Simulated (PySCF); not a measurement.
Stepwise substitution at one centre (In Cl-N(CH3)2). Isolated molecules, 0 K electronic values unless said otherwise. One relaxed conformer stands for each flexible species; it need not be the lowest. Strings in code marks are SMILES.

The HOMO from two functionals at the same geometries (PBE0-D3(BJ)/def2-SVP), both in PySCF: PBE-D3(BJ)/def2-TZVP and TPSSh-D3(BJ)/def2-TZVP. 

| species | PBE-D3(BJ)/def2-TZVP (eV) | TPSSh-D3(BJ)/def2-TZVP (eV) |
|---|---|---|
| 0 of 3 Cl replaced by N(CH3)2 | -8.01 | -8.69 |
| 1 of 3 Cl replaced by N(CH3)2 | -5.45 | -6.00 |
| 2 of 3 Cl replaced by N(CH3)2 (`C[N](C)[In]([Cl])[N](C)C` (C–N–In–Cl torsion -4°, Cl–In–N–C torsion 4°)) | -4.76 | -5.32 |
| 3 of 3 Cl replaced by N(CH3)2 (`C[N](C)[In]([N](C)C)[N](C)C`) | -4.39 | -4.95 |

Over these rows, drawn at random from the members with no instability flagged (it was tested for open shells, ions and some series alone), PBE minus TPSSh-D3(BJ): mean +0.59 eV, from +0.56 eV to +0.69 eV.
